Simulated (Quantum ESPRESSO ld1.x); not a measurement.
The mean radii <r> (bohr) of the occupied orbitals of an atom or ion are listed with their occupations. Method: scalar-relativistic Kohn-Sham, revPBE, spin-unpolarised, spherical densities, point nucleus; computed with ld1.x of Quantum ESPRESSO 7.5.

orbital  occ.      <r>
1s          2  0.01236
2s          2  0.05153
2p          6  0.04887
3s          2   0.1273
3p          6   0.1305

Name the element and its charge.

Answer. Z = 98, californium, charge +80: Cf80+ in [Ar]. The 1s radius gives Z: for a bare nucleus <r> = (2 gamma + 1)/(2Z) with gamma = sqrt(1 - (Z/c)^2), 0.01223 bohr for Z = 98, and screening makes it slightly larger (0.01236 here). The occupations add up to 18, and the charge is Z minus that.

The calculation behind this needed 0.74 s on one thread of Intel Xeon at 2.6 GHz. The host was shared with other jobs.
